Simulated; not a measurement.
# Which is lower?

The two ends of one reaction step of CH13N2OSi3, doublet (PBE0-D4/def2-TZVP).

A:

```
20
angstrom
Si -0.2292 -1.6026 0.9675
N 1.1138 0.6040 -1.7231
Si -0.2122 1.6769 -1.6425
N -0.5288 0.0531 1.3232
Si 0.5049 1.1020 2.2457
C -1.3041 -2.1428 -0.4642
H 1.3920 -0.0035 -0.9678
O 1.3919 -1.5948 0.5824
H 1.4682 0.2973 -2.6120
H -1.5611 1.0406 -1.5159
H -0.0858 2.6138 -0.4936
H -0.2151 2.4491 -2.9142
H -1.4505 0.4075 1.1127
H -0.3200 2.2367 2.7350
H 1.6346 1.6338 1.4426
H 1.0723 0.3613 3.4038
H -1.0705 -1.5299 -1.3403
H -1.1292 -3.1925 -0.7074
H -2.3627 -2.0243 -0.2211
H 1.8915 -2.3856 0.7891
```

B:

```xyz
20
angstrom
Si -0.2499 -1.1221 -0.1418
N 0.4914 -0.2092 -1.4342
Si 0.0992 1.4575 -1.7621
N -0.6119 0.0014 1.1130
Si 0.3246 0.8211 2.3370
C -1.8610 -1.9189 -0.6779
H 2.1799 -0.0775 -0.2201
O 2.5924 -0.0637 0.6573
H 0.8119 -0.7407 -2.2321
H -1.3678 1.7063 -1.7240
H 0.7540 2.3637 -0.7889
H 0.5983 1.7590 -3.1305
H -1.5965 0.0093 1.3475
H -0.7109 1.3539 3.2705
H 1.0983 1.9688 1.8142
H 1.1996 -0.0916 3.1126
H -2.5774 -1.1473 -0.9813
H -1.7006 -2.5848 -1.5284
H -2.2983 -2.5068 0.1322
H 2.8245 -0.9784 0.8368
```

Basis: def2-TZVPP; cores frozen in the correlated methods; orbitals are unrestricted. B3LYP uses VWN-RPA correlation.

(1) Which structure is lower at CCSD(T), and by how much? (To be estimated.)

T1 diagnostic: at most 0.013. ⟨S²⟩ of the unrestricted Hartree–Fock references: 0.75 (a pure state has 0.75).

Results:

(1) Computed: A, by 8.50 kcal/mol (electronic energy, against the other). By their contacts, A is a complex of CH₈NOSi₂ ([CH3][Si]([OH])[NH][SiH3]) + SiNH₅ ([NH2][SiH3]) and B is a complex of CH₁₁N₂Si₃ ([CH3][Si]([NH][SiH3])[NH][SiH3]) + H₂O.

All methods give the same order:

| method | E(B) − E(A) (kcal/mol) |
| --- | --- |
| SPW92 | 7.01 |
| PBE-D4 | 7.64 |
| BLYP-D4 | 8.89 |
| r2SCAN-D4 | 9.40 |
| B97M-V | 10.53 |
| PBE0-D4 | 8.24 |
| B3LYP-D4 | 9.56 |
| r2SCAN0-D4 | 9.50 |
| BHLYP-D4 | 10.28 |
| CAM-B3LYP-D4 | 10.48 |
| wB97X-V | 9.74 |
| wB97M-V | 9.33 |
| B2PLYP | 9.86 |
| PBE-QIDH | 8.41 |
| RPA on PBE | 8.70 |
| HF | 13.12 |
| MP2 | 8.21 |
| CCSD | 9.25 |
| CCSD(T) | 8.50 |

Labels in which every atom is bracketed show which atoms are joined, not bond orders.

For scale, one of the runs: CCSD(T)/def2-TZVPP, 432 basis functions, launched by `dft run in.yaml --threads 4 --pin off --events-out ev --progress --plain --max-ram 46080MiB --backend cuda --devices 0, --max-vram 37GiB`. The run took 2.1 min on 4 CPU threads of an AMD EPYC 7R13 and a share of one NVIDIA H100 (shared host), with 2 GiB of host memory at its peak.
